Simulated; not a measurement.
A set of 12 reactions (isomerisation), with CCSD(T)/CBS values in kJ/mol:

| reaction | ΔE |
| --- | --- |
| `C[Si](F)(F)F` → `FC(F)(F)[SiH3]` | 667.7 |
| `CBC(C)C` → `BC(C)(C)C` | 46.4 |
| `ClBCCl` → `CB(Cl)Cl` | -165.1 |
| `FCC=C=S` → `FCC1=CS1` | 126.6 |
| `CC(O)C#N` → `CCOC#N` | 58.5 |
| `FCC(F)(CF)CF` → `FCCC(F)(F)CF` | -37.9 |
| `NC1(F)C=C[SiH2]1` → `CC[Si]1(F)C=N1` | -199.9 |
| `C=[C](C)[GeH2][F]` → `C[C]1(F)[CH2][GeH2]1` | 184.4 |
| `CN=C=C=N` → `c1cn[nH]c1` | -233.5 |
| `O=C[SiH2]O[SiH3]` → `O=CO[SiH2][SiH3]` | 65.0 |
| `C#C[SiH](Cl)Cl` → `ClC1=C(Cl)[SiH2]1` | 336.7 |
| `N[CH2][GeH2][SiH3]` → `C[SiH2][NH][GeH3]` | -143.0 |

Program: an electronic-structure code. Geometries: PBE0-D4/def2-TZVP. ΔE: electronic, gas phase. CCSD(T)/CBS is the MP2 limit (def2-TZVPP, def2-QZVPP) plus CCSD(T) − MP2 in def2-TZVPP, frozen cores. DFT in def2-TZVPP. B3LYP here is the variant with VWN-RPA as its local correlation; programs differ in this. For Ge outer-core shells are correlated without core-valence functions, which leaves a few kJ/mol of doubt a bond. Scalar relativity is left out up to krypton. Each species was taken in one conformer, which may not be the lowest.

Task: Give the mean, mean absolute and largest difference (level minus CCSD(T)/CBS, kJ/mol) for: PBE-D4, r2SCAN-D4, B3LYP-D4, ωB97X-V, ωB97M-V, PBE, HF/def2-TZVPP, MP2/def2-TZVPP, SCS-MP2/def2-TZVPP, CCSD(T)/def2-TZVPP, HF/def2-QZVPP, MP2/def2-QZVPP, HF/CBS(def2), CCSD/CBS(def2). (Estimate.)

Result: The calculation gave: 
```csv
level,mean,mean absolute,largest
PBE-D4,-9.6,22.6,-62.2
r2SCAN-D4,-5.5,12.4,-29.1
B3LYP-D4,0.4,11.3,-28.7
ωB97X-V,-7.4,10.0,-39.4
ωB97M-V,-4.0,5.5,-25.6
PBE,-9.2,23.2,-62.9
HF/def2-TZVPP,7.5,14.2,47.6
MP2/def2-TZVPP,-2.5,6.5,-24.5
SCS-MP2/def2-TZVPP,0.6,4.6,14.9
CCSD(T)/def2-TZVPP,-0.5,4.0,-13.5
HF/def2-QZVPP,7.7,14.3,48.8
MP2/def2-QZVPP,-2.1,8.2,-28.6
HF/CBS(def2),7.7,14.4,49.0
CCSD/CBS(def2),1.5,2.7,7.4
```

The largest T1 diagnostic in the set is 0.016, for `O=CO[SiH2][SiH3]` (customary mark 0.02).

CCSD(T)/CBS is a level of theory with its own doubt, and the functionals carry their triple-zeta basis error, so these figures describe this set and don't rank the functionals.

Wall times of runs on species here (7 to 16 atoms): PBE-D4/def2-TZVPP single point (24 runs), 1.2 to 16 s each on 2 to 4 threads, plus one NVIDIA H100 GPU for 2 of the runs; r2SCAN-D4/def2-TZVPP single point (24 runs), 2 to 15 s each on 2 to 4 threads, plus one NVIDIA H100 GPU for 2 of the runs; MP2/def2-QZVPP single point (24 runs), 10 to 49 s each on 2 to 4 threads, plus one NVIDIA H100 GPU for 3 of the runs; PBE0-D4/def2-TZVP vibrational analysis (21 runs), 52 s to 4.8 min each on 2 to 4 threads, plus one NVIDIA H100 GPU for 3 of the runs. They ran on various AMD EPYC, Arm Neoverse and Intel Xeon processors (where recorded). Some hosts and some GPUs were shared with other jobs. The program was a development build.
